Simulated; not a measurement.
Reaction (substitution at a C–C bond): `C[CH2][Sn][CH3]` + `[OH][W]([OH])([OH])([OH])=[S]` → `C[O][W]([OH])([OH])([OH])=[S]` + `[CH3][Sn][CH3]`

Program: an electronic-structure code. Geometries: PBE0-D4/def2-TZVP. ΔE: electronic, gas phase. CCSD(T)/CBS is the MP2 limit (def2-TZVPP, def2-QZVPP) plus CCSD(T) − MP2 in def2-TZVPP, frozen cores. Functionals use def2-TZVPP. Elements past krypton have def2 core potentials. For Sn, W outer-core shells are correlated without core-valence functions, which leaves a few kJ/mol of doubt a bond. Each species was taken in one conformer, which may not be the lowest.

```csv
level,ΔE (kJ/mol)
revPBE-D4,19.2
r2SCAN0,19.3
RPA@PBE/def2-TZVPP,15.1
MP2/CBS(def2),24.4
```

Q: What does CCSD(T)/CBS give? (Best estimate.)

A: the program gave: +21.4 kJ/mol. The listed levels differ from it by -2.2, -2.1, -6.3, 3.0 kJ/mol.

Largest T1 diagnostic among the species: 0.022, so the coupled-cluster value is less sure than usual.

Leaving LDA and LC-ωPBE aside and taking each functional with its dispersion term where it has one, the values, not all of them listed here, spread over 7.7 kJ/mol, from BLYP-D4 to PBE-QIDH. At CCSD(T), def2-SVP lies −11.3 kJ/mol from the extrapolated value and def2-TZVPP −4.1 kJ/mol. From BLYP to BHLYP (50 % exact exchange), in def2-TZVPP and without D4, ΔE moves by +3.9 kJ/mol.

CCSD(T)/CBS has its own doubt, a few kJ/mol and more with outer-core shells, so smaller differences from it don't rank the levels.

Wall-clock times of runs on species here (9 to 13 atoms): revPBE-D4/def2-TZVPP single point (4 runs), 1.1 to 7.5 s each on 2 to 4 threads, plus one NVIDIA H100 GPU for 2 of the runs; PBE0-D4/def2-TZVP vibrational analysis (4 runs), 53 s to 2.4 min each on 2 to 4 threads, plus one NVIDIA H100 GPU for 2 of the runs. They ran on AMD EPYC 7R13 or Arm Neoverse V2 (where recorded). Some hosts and some GPUs were shared, and the program was a development build.
